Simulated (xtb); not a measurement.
B(OMe)(PH2)2 (CH7BOP2), SMILES COB(P)P. All values are semi-empirical tight-binding results from xtb (GFN2-xTB unless named), good for trends rather than for accurate numbers. Geometry optimised at GFN2-xTB. This is a generated structure with no PubChem entry under its InChIKey; it may be hypothetical. One conformer was computed; it need not be the lowest.

Optimised geometry:

```xyz
12

B      0.1028    -0.0920     0.0482
O      0.6027    -0.4753    -1.1148
C      0.2625     0.0323    -2.3844
H     -0.6258     0.6705    -2.3297
H      1.1055     0.6089    -2.7713
H      0.0689    -0.8129    -3.0465
P     -1.2721     1.2590     0.2278
H     -0.4815     2.3211    -0.1751
H     -1.0713     1.5168     1.5701
P      0.6747    -1.1686     1.5301
H      1.1247    -0.1398     2.3376
H      1.9295    -1.4519     1.0296
```

| Quantity | Value |
|---|---|
| orbital gap | 3.75 eV |
| zero-point energy | 50.4 kcal/mol |
| G − E(el) at 298.15 K (modified RRHO) | 29.6 kcal/mol |
| static polarisability (D4 model) | 82.5 bohr³ |
| solvation energy, GFN2-xTB/ALPB(water) | -1.0 kcal/mol |
| solvation energy, GFN2-xTB/ALPB(acetone) | -7.1 kcal/mol |

Computed atomic charges and the Wiberg bond orders between heavy atoms:
charges (e) B1 0.36, O2 -0.30, C3 0.03, H4 0.06, H5 0.06, H6 0.07, P7 -0.28, H8 0.05, H9 0.06, P10 -0.23, H11 0.06, H12 0.06. Bond orders B1–O2 1.32, O2–C3 0.97, B1–P7 0.97, B1–P10 0.99.
